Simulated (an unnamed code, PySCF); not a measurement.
Gas-phase reaction R1 → P1, each structure at its B3LYP-D3(BJ)/def2-TZVP stationary point, reached from a drawn start; harmonic modes at that level show minima.
R1, F4H2OSi (SMILES F[Si](F)(F)F.O) (charge 0, multiplicity 1):
```json
[
 {"atom": "Si", "x (Å)": "-0.5332", "y (Å)": "0.4387", "z (Å)": "-0.8780"},
 {"atom": "F", "x (Å)": "0.4261", "y (Å)": "1.5040", "z (Å)": "-0.2334"},
 {"atom": "F", "x (Å)": "0.2484", "y (Å)": "-0.6962", "z (Å)": "-1.6201"},
 {"atom": "F", "x (Å)": "-1.3760", "y (Å)": "1.2043", "z (Å)": "-1.9680"},
 {"atom": "F", "x (Å)": "-1.5671", "y (Å)": "-0.1271", "z (Å)": "0.1620"},
 {"atom": "O", "x (Å)": "0.9444", "y (Å)": "-0.8779", "z (Å)": "1.1395"},
 {"atom": "H", "x (Å)": "1.5168", "y (Å)": "-0.2419", "z (Å)": "1.5822"},
 {"atom": "H", "x (Å)": "0.3406", "y (Å)": "-1.2038", "z (Å)": "1.8157"}
]
```
P1, F4H2OSi (SMILES F.O[Si](F)(F)F) (charge 0, multiplicity 1):
| atom | x (Å) | y (Å) | z (Å) |
|---|---|---|---|
| Si | 0.7619 | 0.7844 | 0.0236 |
| F | 1.7673 | 0.8385 | 1.2316 |
| F | 1.4585 | 0.1311 | -1.2174 |
| F | 0.3470 | 2.2629 | -0.3154 |
| O | -0.5332 | -0.1305 | 0.3702 |
| H | -1.1089 | 0.0962 | 1.1072 |
| F | -1.5520 | -2.3767 | -0.7669 |
| H | -1.1407 | -1.6060 | -0.4331 |

P less R. No zero-point or thermal terms. One arrangement of each flexible species, with no search for the lowest. No counterpoise correction.

Programs: unnamed code (Gaussian orbitals); PySCF for the D3/D4 terms. No computed number here is a measurement.

What reaction energy does PBE-D4/def2-TZVPPD give?

5.4 kcal/mol

Estimate the reaction energy that BHLYP-D4/def2-TZVPPD returns for this input.

6.6 kcal/mol

What reaction energy does BLYP-D4/def2-TZVPPD give?

5.9 kcal/mol

The unnamed code is a program for electronic structure.
